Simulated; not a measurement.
Minus the highest occupied eigenvalue as an estimate of the ionisation energy, As to As19+. The LB94 potential has the -1/r tail that LDA and GGA lack but no energy functional. Calculated with a radial shooting solver on a logarithmic mesh with Libxc functionals: scalar-relativistic Kohn-Sham, LB94 model potential, spin-polarised, spherical densities, finite nucleus; open shells are filled with parallel spins first; Fermi nuclear charge, rms radius 4.0968 fm.

species,configuration,HOMO,-e(HOMO) (eV),<r> (bohr),"IE, NIST (eV)",kind
As,[Ar] 3d10 4s2 4p3,4p up,9.743,2.47,9.789,exp.
As+,[Ar] 3d10 4s2 4p2,4p up,18.658,2.26,18.589,exp.
As2+,[Ar] 3d10 4s2 4p1,4p up,28.812,2.09,28.35,exp.
As3+,[Ar] 3d10 4s2,4s,52.393,1.70,50.2,exp.
As4+,[Ar] 3d10 4s1,4s up,66.300,1.63,62.8,exp.
As5+,[Ar] 3d10,3d,120.73,0.660,121.2,exp.
As6+,[Ar] 3d9,3d down,149.96,0.634,147,theory
As7+,[Ar] 3d8,3d down,181.09,0.612,180,theory
As8+,[Ar] 3d7,3d down,214.03,0.591,213,theory
As9+,[Ar] 3d6,3d down,248.65,0.573,247,theory
As10+,[Ar] 3d5,3d up,292.53,0.552,296,theory
As11+,[Ar] 3d4,3d up,331.33,0.537,333,theory
As12+,[Ar] 3d3,3d up,371.73,0.522,375,theory
As13+,[Ar] 3d2,3d up,413.67,0.509,418,theory
As14+,[Ar] 3d1,3d up,457.07,0.496,460,theory
As15+,[Ar],3p,586.88,0.528,588,semi-emp.
As16+,[Ne] 3s2 3p5,3p down,629.25,0.520,629,semi-emp.
As17+,[Ne] 3s2 3p4,3p down,672.38,0.512,673,semi-emp.
As18+,[Ne] 3s2 3p3,3p up,723.00,0.506,729,semi-emp.
As19+,[Ne] 3s2 3p2,3p up,768.14,0.498,774,semi-emp.

Reference values: NIST Atomic Spectra Database (exp. = measured, semi-emp. = semi-empirical, theory = theoretical value adopted there). Open shells are spherical and high-spin; term and fine-structure splittings are not resolved.

Run times: 20 timed runs behind this took 0.1 to 3.5 s of wall time each (median 0.13 s), on one thread (processor not recorded).
